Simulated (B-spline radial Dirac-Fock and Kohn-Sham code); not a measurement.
Dipole and non-dipole photoemission parameters of U⁴⁺ 4f5/2

System: the U⁴⁺ ion, configuration [Rn] 5f2; threshold 443.4 eV (orbital energy of the model). Calculated with an atomic code on a B-spline grid, using Dirac-Hartree-Slater photoionisation with a Latter tail; cross sections with all multipoles, angular parameters from the dipole term and its interference with E2.

For linearly polarised light dσ/dΩ = σ/(4π) [1 + β P₂(cos θ) + (δ + γ cos²θ) sin θ cos φ], with θ from the polarisation vector and φ the angle between the beam and the projection of the electron momentum on the plane normal to the polarisation.

```csv
hν (eV),σ (kb),β,γ,δ
537,1610,0.527,-0.011,0.000
561,1680,0.418,-0.017,0.000
772,1290,0.453,-0.041,0.008
800,1210,0.483,-0.042,0.010
1000,783,0.669,-0.040,0.024
1100,630,0.740,-0.032,0.030
1200,511,0.799,-0.019,0.037
2000,126,1.026,0.157,0.079
2420,70.0,1.062,0.272,0.098
2560,58.6,1.068,0.310,0.104
2850,41.5,1.075,0.389,0.116
3190,?,?,?,?
5430,4.41,1.006,0.976,0.214
5750,3.57,0.993,1.034,0.226
8047.8,0.989,0.903,1.378,0.306
8840,0.684,0.874,1.473,0.333
12700,0.158,0.760,1.829,0.458
15000,0.0788,0.706,1.984,0.528
```

Q: Give the values at 3190 eV.

A: σ = 28.6 kb, β = 1.075, γ = 0.479, δ = 0.130.
